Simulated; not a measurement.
Input (r2SCAN/def2-TZVP):

Input:
```yaml
crystal:
  periodic: [false, false, false]
  atoms:
    - {symbol: Al, position_ang: [-0.00000000, -0.00000000, -2.06753599]}
    - {symbol: I, position_ang: [0.00000000, 0.00000000, 0.50713147]}
basis:
  gaussian:
    orbitals: def2-TZVP
hamiltonian:
  xc: {name: r2SCAN}
relax: {f_tol: 0.003, max_steps: 100}
```

Output:

```
Functional definition: r2SCAN
integrals: 0.02 GiB planned
626 factors; their error is unknown
mean field: 0.19 GiB planned
mean field evaluation 1: about -14701.1503 eV, gradient 1.0e1 eV
mean field evaluation 2: about -14700.3286 eV, gradient 1.9e1 eV
mean field evaluation 4: about -14701.5329 eV, gradient 9.0e-1 eV
mean field evaluation 8: about -14701.5250 eV, gradient 6.4e-2 eV
mean field -14701.52499986 eV, -540.2710786934 hartree, gradient 6.7e-6 eV, S^2 0.000000; 0 other end points of the search recorded, 0 dependent functions left out
the calculation of the forces begins
reference -14701.52500750 eV, -540.2710789741 hartree; 19, 19 occupied and 68, 68 virtual orbitals, 626 factors
relax step   1: F+E_penalty+E_count = -14701.52499986 eV  Δ(F+E_penalty+E_count) = +0.000e0 eV  max|allowed force component| = 1.684e-1 eV/Å  Δτ_max = 0.0000 Å  (25 SCF iters, accepted)
these checks for a lower state are left out or cut short: starts, cluster_reference, orbital_swaps, neighbouring_geometries, increment
integrals: 0.02 GiB planned
626 factors; their error is unknown
mean field: 0.19 GiB planned
mean field evaluation 16: about -14701.5360 eV, gradient 1.1e0 eV
mean field -14701.52684799 eV, -540.2711466108 hartree, gradient 2.2e-5 eV, S^2 0.000000; 0 other end points of the search recorded, 0 dependent functions left out
the calculation of the forces begins
reference -14701.52685561 eV, -540.2711468910 hartree; 19, 19 occupied and 68, 68 virtual orbitals, 626 factors
relax step   2: F+E_penalty+E_count = -14701.52684799 eV  Δ(F+E_penalty+E_count) = -1.848e-3 eV  max|allowed force component| = 2.133e-2 eV/Å  Δτ_max = 0.0123 Å  (29 SCF iters, accepted)
these checks for a lower state are left out or cut short: starts, cluster_reference, orbital_swaps, neighbouring_geometries, increment
integrals: 0.02 GiB planned
626 factors; their error is unknown
mean field: 0.19 GiB planned
mean field -14701.52687627 eV, -540.2711476503 hartree, gradient 2.1e-5 eV, S^2 0.000000; 0 other end points of the search recorded, 0 dependent functions left out
the calculation of the forces begins
reference -14701.52688390 eV, -540.2711479305 hartree; 19, 19 occupied and 68, 68 virtual orbitals, 626 factors
relax step   3: F+E_penalty+E_count = -14701.52687627 eV  Δ(F+E_penalty+E_count) = -2.828e-5 eV  max|allowed force component| = 8.957e-4 eV/Å  Δτ_max = 0.0014 Å  (23 SCF iters, accepted)
integrals: 0.02 GiB planned
626 factors; their error is unknown
mean field: 0.19 GiB planned
mean field evaluation 32: about -14701.5269 eV, gradient 2.1e-5 eV
mean field -14701.52687627 eV, -540.2711476503 hartree, gradient 2.1e-5 eV, S^2 0.000000; 1 other end points of the search recorded, 0 dependent functions left out
the calculation of the forces begins
reference -14701.52688390 eV, -540.2711479305 hartree; 19, 19 occupied and 68, 68 virtual orbitals, 626 factors
Total energy: -14701.52688390 eV, -540.2711479305 hartree
Atom 0 at     0.000000     0.000000    -2.056603 Å, force    -0.000000     0.000000     0.000896 eV/Å
Atom 1 at    -0.000000    -0.000000     0.496198 Å, force     0.000000    -0.000000    -0.000896 eV/Å
Dipole moment:     0.000000     0.000000    -0.327823 e Å
```
